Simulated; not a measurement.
Values are calculated unless marked as measured or tabulated.
All-electron atom: Pr4+ in [Xe] 4f1 (the NIST ground configuration). Code: a radial shooting solver on a logarithmic mesh with Libxc functionals. Model: scalar-relativistic Kohn-Sham, AM05, spin-unpolarised, spherical densities, point nucleus.

Normalised radial functions P(r) = r R(r), r in bohr:

```
   r/bohr * 4d (the largest magnitude, 1.32, reaches the edge; | marks zero)
 0.002562                             *
 0.003389                             *
 0.004449                             *
 0.005886                             *
 0.007726                             *
  0.01022                             *
  0.01342                             *
  0.01775                             *
   0.0233                             |*
  0.03083                             |*
  0.04047                             | *
  0.05355                             |   *
  0.07029                             |      *
    0.093                             |         *
   0.1221                             |             *
   0.1615                             |              *
    0.212                             |           *
   0.2805                             |  *
   0.3682                   *         |
   0.4872      *                      |
   0.6395  *                          |
   0.8461       *                     |
    1.111                *            |
    1.469                        *    |
    1.929                           * |
    2.552                             *
     3.35                             *
    4.432                             *
```

4d: eigenvalue -160.91 eV, 1 radial node at r = 0.300 bohr, <r> = 0.717 bohr, 90 % of the charge inside 1.07 bohr.

The run behind this took 0.1 s of wall time on one thread (processor not recorded).
